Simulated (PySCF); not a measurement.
Computed XPS line lists of a few unrelated compounds.

Computed with PySCF 2.14.0, delta-SCF UKS SCAN, pcX-2 on the ionised atom, pcseg-1 elsewhere, spin-free X2C. Geometries: PBE0-D3(BJ)/def2-SVP; isolated species, one conformer each.

Line lists (1s up to Mg, 2p3/2 beyond, nothing for Ga or Ge; areas count atoms within a level, one atom standing for each set equivalent by bonding):
1. C 1s: 295.27 (area 1), 299.00 (area 1) eV; O 1s: 539.97 eV; F 1s: 694.81 eV
2. C 1s: 292.13 eV; O 1s: 537.50 eV; P 2p3/2: 136.50 eV
3. F 1s: 690.93 eV
4. B 1s: 195.23 eV; N 1s: 405.95 eV

Structures:
A. `C[O][GeH2][PH2]`
B. `[BH2-]1[NH2+][BH2-][NH2+]1`
C. `[F][GaH2]`
D. `O=CC(F)(F)F`

Match each list to its structure.

- 1 = D: no other candidate has this set of levels. C 1s: 295.27 aldehyde carbon, 299.00 CF3 carbon; O 1s: 539.97 aldehyde oxygen; F 1s: 694.81 fluorine of a CF3 group (×3).
- 2 = A: no other candidate has this set of levels. C 1s: 292.13 methoxy carbon; O 1s: 537.50 oxygen bonded to C and Ge; P 2p3/2: 136.50 three-coordinate phosphorus.
- 3 = C: no other candidate has this set of levels. F 1s: 690.93 fluorine bonded to Ga.
- 4 = B: no other candidate has this set of levels. B 1s: 195.23 four-coordinate boron (×2); N 1s: 405.95 nitrogen bonded to 2 B and 2 H (×2).

For 2p shells one spin-free hole was relaxed; a mean-field spin–orbit operator and the ground-state splitting of the three 2p orbitals were then diagonalised within the shell. The shell's mean is (2 × 2p3/2 + 2p1/2)/3, and the degeneracies 2j + 1 give areas of 2:1. 1 of these hole states is spin-contaminated (⟨S²⟩ 0.87, against 0.75; counted from 0.85) and less certain.

Run times: 4 timed runs behind this (inputs of 4 to 12 atoms) needed 1.2 to 22 s of wall time each, on one thread of AMD EPYC 9R45 or Intel Xeon 6975P-C (where recorded). Some hosts were shared with other jobs.
